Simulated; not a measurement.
Job for the program: U-CCSD(T)/cc-pV(D+d)Z on AlH6N (SMILES N.[AlH3]), a point of a bond scan (R = 2.794 Å). Files ending in .json are basis or fitting sets from the Basis Set Exchange.

Input:
```yaml
crystal:
  periodic: [false, false, false]
  atoms:
    - {symbol: Al, position_ang: [-0.64629367, -0.10850671, 0.47668646]}
    - {symbol: H, position_ang: [0.60210843, -1.34550851, 2.64870857]}
    - {symbol: H, position_ang: [-1.09282390, 1.41419768, 0.65274904]}
    - {symbol: H, position_ang: [-1.52516027, -1.02710612, -0.48912127]}
    - {symbol: N, position_ang: [1.00801484, 0.16923634, -0.74348094]}
    - {symbol: H, position_ang: [0.74688664, 0.62277528, -1.61427258]}
    - {symbol: H, position_ang: [1.44479821, -0.71874870, -0.97340799]}
    - {symbol: H, position_ang: [1.70493426, 0.75017962, -0.28634659]}
basis:
  gaussian:
    orbitals: cc-pV_D+d_Z.json
correlation: {method: ccsd_t, electrons: outside_noble_gas}
scf: {omitted_lower_state_checks: [cluster_reference]}
magnetization: {spin_polarized: true, initial_magnetization: 0}
```

Program output:

```
WARN dft: RAYON_NUM_THREADS=1 ignored (pool sized by the plan → 1); use --threads N
Functional definition: HF
these checks for a lower state are left out or cut short: cluster_reference
integrals: 0.06 GiB planned
639 factors; integrals over basis functions are off by at most 1.3e-3 eV
mean field: 0.16 GiB planned
mean field evaluation 1: about -8155.6603 eV, gradient 1.6e1 eV
mean field evaluation 2: about -8155.6913 eV, gradient 1.6e1 eV
mean field evaluation 4: about -8157.2797 eV, gradient 1.8e0 eV
mean field evaluation 8: about -8157.3024 eV, gradient 4.1e-4 eV
mean field evaluation 16: about -8157.5460 eV, gradient 1.2e-1 eV
mean field evaluation 32: about -8157.5453 eV, gradient 5.6e-2 eV
mean field evaluation 64: about -8153.5207 eV, gradient 1.2e1 eV
mean field -8157.54553374 eV, -299.7842689820 hartree, gradient 2.3e-6 eV, S^2 0.519605; 5 other end points of the search recorded, 0 dependent functions left out
6 core orbitals not correlated
reference -8157.54553374 eV, -299.7842689820 hartree; 7, 7 occupied and 54, 54 virtual orbitals, 639 factors
second order -7.02860114 eV of doubles, -0.00000000 eV of singles
coupled cluster: 0.21 GiB planned
cycle   1  -7.71633932 eV  change   -6.9e-1 eV  update   7.6e-2
cycle   2  -8.05820944 eV  change   -3.4e-1 eV  update   4.6e-2
cycle   3  -8.16409353 eV  change   -1.1e-1 eV  update   3.7e-2
cycle   4  -8.33334320 eV  change   -1.7e-1 eV  update   3.0e-2
cycle   5  -8.39912392 eV  change   -6.6e-2 eV  update   1.6e-2
cycle   6  -8.42656074 eV  change   -2.7e-2 eV  update   6.1e-3
cycle   7  -8.43285927 eV  change   -6.3e-3 eV  update   1.6e-3
cycle   8  -8.43243653 eV  change    4.2e-4 eV  update   7.3e-4
cycle   9  -8.43255620 eV  change   -1.2e-4 eV  update   3.6e-4
cycle  10  -8.43274293 eV  change   -1.9e-4 eV  update   1.8e-4
cycle  11  -8.43283751 eV  change   -9.5e-5 eV  update   8.0e-5
cycle  12  -8.43284066 eV  change   -3.2e-6 eV  update   3.3e-5
cycle  13  -8.43282411 eV  change    1.7e-5 eV  update   1.4e-5
cycle  14  -8.43280408 eV  change    2.0e-5 eV  update   5.6e-6
cycle  15  -8.43279737 eV  change    6.7e-6 eV  update   2.3e-6
coupled cluster: 0.21 GiB planned
perturbative correction -0.19601794 eV, -0.0072035263 hartree
Total energy: -8166.17434905 eV, -300.1013720958 hartree
Checks for a lower state left out: cluster_reference
```

The calculation finished and met its thresholds. Its determinant has ⟨S²⟩ = 0.52, a mixture of spin states.

Cost: about 4 core-seconds (a rough figure).
